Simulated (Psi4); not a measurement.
I₃Pb (SMILES [I][Pb-]([I])[I]), charge -1, singlet, at a GFN2-xTB geometry (such geometries of metal compounds can be far from the true shape) (core potentials on I, Pb) (a gas-phase anion, which may not be bound at this level).

Psi4 was given this input:
```
memory 2 GB

molecule {
-1 1
  Pb   -0.00801113   -0.00941235    0.81054775
  I     0.42898299   -2.52528977   -0.44320013
  I     1.98287322    1.63760001   -0.37950125
  I    -2.39946163    0.90225226   -0.43135362
}

set basis def2-svp
set scf_type pk
set puream true
set d_convergence 1e-8
set dft_radial_points 99
set dft_spherical_points 590

energy('cam-b3lyp')
print_variables()
```

**Question.** Give the number of basis functions at the level CAM-B3LYP/def2-SVP (Psi4).

**Answer.** 104

**Question.** Estimate the total energy that CAM-B3LYP/def2-SVP returns for this input.

**Answer.** -1086.2140 Eh

**Question.** Give the nuclear repulsion energy at the level CAM-B3LYP/def2-SVP.

**Answer.** 530.2071 Eh

A gas-phase anion may not be bound at this level; its values then depend on the basis.
